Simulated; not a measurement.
Species: Db+. Configuration: [Rn] 5f14 6d3.25 7s0.75 (fractional occupations, a model configuration).

Calculated with a radial shooting solver on a logarithmic mesh with Libxc functionals: scalar-relativistic Kohn-Sham, LDA (Slater exchange, Perdew-Wang correlation), spin-unpolarised, spherical densities, point nucleus.

Energy parts (Ry):
| part | energy |
|---|---|
| total | -79000.4988 |
| kinetic | 100362.3641 |
| electron-nucleus | -206846.0271 |
| Hartree | 28654.0192 |
| exchange-correlation | -1170.8551 |

Orbitals (lengths in bohr, moments of r in powers of bohr; r(90%) holds 90 % of the orbital's charge):
| orbital | occ. | eigenvalue (Ry) | r(90%) | <1/r> |
|---|---|---|---|---|
| 1s | 2 | -11926.27 | 0.0208 | 161.8 |
| 2s | 2 | -2354.264 | 0.0728 | 38.12 |
| 2p | 6 | -1837.536 | 0.0743 | 28.71 |
| 3s | 2 | -618.9452 | 0.177 | 13.76 |
| 3p | 6 | -479.8413 | 0.192 | 11.19 |
| 3d | 10 | -385.1090 | 0.181 | 10.19 |
| 4s | 2 | -170.0484 | 0.367 | 6.023 |
| 4p | 6 | -124.9864 | 0.409 | 5.035 |
| 4d | 10 | -88.90833 | 0.431 | 4.529 |
| 4f | 14 | -53.59888 | 0.429 | 4.186 |
| 5s | 2 | -41.22513 | 0.723 | 2.822 |
| 5p | 6 | -26.51698 | 0.836 | 2.349 |
| 5d | 10 | -13.82368 | 0.977 | 1.984 |
| 5f | 14 | -2.24661 | 1.40 | 1.464 |
| 6s | 2 | -6.74040 | 1.57 | 1.213 |
| 6p | 6 | -3.24667 | 2.04 | 0.9187 |
| 6d | 3.25 | -0.72379 | 3.67 | 0.5442 |
| 7s | 0.75 | -0.95578 | 4.25 | 0.4273 |

The highest occupied level is 6d at -9.848 eV. Summed over all electrons, <r^2> = 69.69 bohr^2, which gives a Langevin (diamagnetic) susceptibility term of -55.2 x 10^-6 cm^3/mol. The density falls to 0.001 e/bohr^3 at r = 4.42 bohr.

Cost: the calculation behind this needed 0.28 s (wall time) on one thread (processor not recorded).
